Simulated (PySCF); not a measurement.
Mean harmonic wavenumber (cm⁻¹) of eight silicon and germanium compounds: PBE-D3(BJ) beside B3LYP-D3(BJ), computed with PySCF for isolated molecules in the bases named; differences from unrounded values. The eight are the first of their class met in an unordered collection, after screening for sound electronic states; none was chosen by its value. Each level has its own optimised geometry.

| molecule | basis | B3LYP-D3(BJ) | PBE-D3(BJ) | difference |
|---|---|---|---|---|
| ethenoxy(methyl)silane (C₃H₈OSi), SMILES C=CO[SiH2]C | def2-SVP | 1340 | 1303 | -37 |
| CH6ClNO2Si, SMILES [Si](O)(Cl)(O)CN | def2-SVP | 1247 | [?] | [?] |
| N,N-disilylpropan-2-amine (C3H13NSi2), SMILES CC(C)N([SiH3])[SiH3] | def2-SVP | 1300 | 1261 | -39 |
| C4H10OSi, SMILES CC1([SiH2]O)CC1 | def2-SVP | 1362 | 1325 | -37 |
| 1-hydroxysiletane (C3H8OSi), SMILES C1C[SiH](C1)O | def2-SVP | 1386 | [?] | [?] |
| Si(H)(Cl)(OH)(OMe) (CH5ClO2Si), SMILES O[SiH](OC)Cl | def2-SVP | 1233 | 1198 | -35 |
| CH5FOSi2, SMILES F[Si@H]1CO[SiH2]1 | def2-SVP | 1105 | 1069 | -36 |
| C₃H₉ClOSi, SMILES COC[Si@H](C)Cl | def2-SVP | 1316 | [?] | [?] |

Q: What belongs in the gaps? (Estimate from the structure and the level; the computed values follow.)

A: 
- 1-hydroxysiletane (C3H8OSi), SMILES C1C[SiH](C1)O, PBE-D3(BJ): 1350
- 1-hydroxysiletane (C3H8OSi), SMILES C1C[SiH](C1)O, difference: -35
- CH6ClNO2Si, SMILES [Si](O)(Cl)(O)CN, PBE-D3(BJ): 1215
- CH6ClNO2Si, SMILES [Si](O)(Cl)(O)CN, difference: -32
- C₃H₉ClOSi, SMILES COC[Si@H](C)Cl, PBE-D3(BJ): 1279
- C₃H₉ClOSi, SMILES COC[Si@H](C)Cl, difference: -37

PBE-D3(BJ) lies below B3LYP-D3(BJ) in 8 and above it in 0 of the eight; the mean signed difference is -36 and the largest -39 cm⁻¹.
